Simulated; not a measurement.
Cartesian coordinates (Å):
```xyz
65

Si     0.0188     0.0188    -0.0152
Si    -1.3301    -1.3303     1.3553
Si    -1.3540     1.3678    -1.3668
Si     1.3678    -1.3541    -1.3667
Si     1.3720     1.3718     1.3520
Si    -2.6804    -2.6795    -0.0187
Si    -2.7115     0.0042    -2.7318
Si    -2.7193    -0.0021     2.7177
Si    -2.7256     2.7156    -0.0003
Si     0.0038    -2.7114    -2.7315
Si    -0.0012    -2.7190     2.7182
Si     0.0089     2.7314    -2.7258
Si    -0.0028     2.7236     2.7122
Si     2.7159    -2.7255    -0.0002
Si     2.7315     0.0088    -2.7258
Si     2.7241    -0.0026     2.7122
Si     2.7338     2.7337    -0.0091
Si    -4.0758    -1.4620    -1.4769
Si    -4.0836     1.4592     1.4662
Si    -1.4625    -4.0754    -1.4763
Si    -1.4602    -1.4601    -4.0945
Si    -1.4684     1.4699     4.0739
Si    -1.4739     4.0808     1.4617
Si     1.4598    -4.0835     1.4664
Si     1.4706    -1.4681     4.0741
Si     1.4800     1.4799    -4.0829
Si     1.4763     4.0916    -1.4735
Si     4.0812    -1.4737     1.4617
Si     4.0917     1.4762    -1.4735
H     -3.5831     0.8870    -3.5954
H     -3.5671    -0.9129     3.5732
H     -3.5945     3.5774    -0.8877
H      0.8866    -3.5832    -3.5951
H     -0.9084    -3.5670     3.5772
H     -0.8738     3.5978    -3.5948
H      0.8793     3.5931     3.5789
H      3.5777    -3.5943    -0.8877
H      3.5978    -0.8739    -3.5947
H      3.5936     0.8797     3.5788
H      3.6015     3.6014     0.8738
H     -4.6893    -2.4543    -2.4358
H     -5.1861    -0.7570    -0.7509
H     -5.1938     0.7400     0.7515
H     -4.7101     2.4337     2.4358
H     -2.4565    -4.6888    -2.4332
H     -0.7564    -5.1860    -0.7516
H     -2.4313    -2.4313    -4.7234
H     -0.7404    -0.7403    -5.2009
H     -2.4403     2.4462     4.6943
H     -0.7511     0.7605     5.1890
H     -2.4457     4.7027     2.4370
H     -0.7642     5.1945     0.7424
H      0.7408    -5.1938     0.7516
H      2.4343    -4.7099     2.4360
H      0.7612    -0.7508     5.1892
H      2.4468    -2.4401     4.6945
H      0.7700     0.7699    -5.2023
H      2.4558     2.4556    -4.6982
H      0.7621     5.2040    -0.7567
H      2.4458     4.7157    -2.4497
H      4.7030    -2.4456     2.4370
H      5.1949    -0.7641     0.7424
H      5.2041     0.7620    -0.7567
H      4.7158     2.4457    -2.4497
Cl    -3.8643    -3.8582     1.2784
```
Charge 0, spin multiplicity 1.

Q: Estimate the LUMO, HOMO and HOMO–LUMO gap that PBE-D3(BJ)/def2-SVP returns for this input.

A: 
The LUMO is -2.54 eV. The HOMO comes out as -6.20 eV and the HOMO–LUMO gap is 3.66 eV.
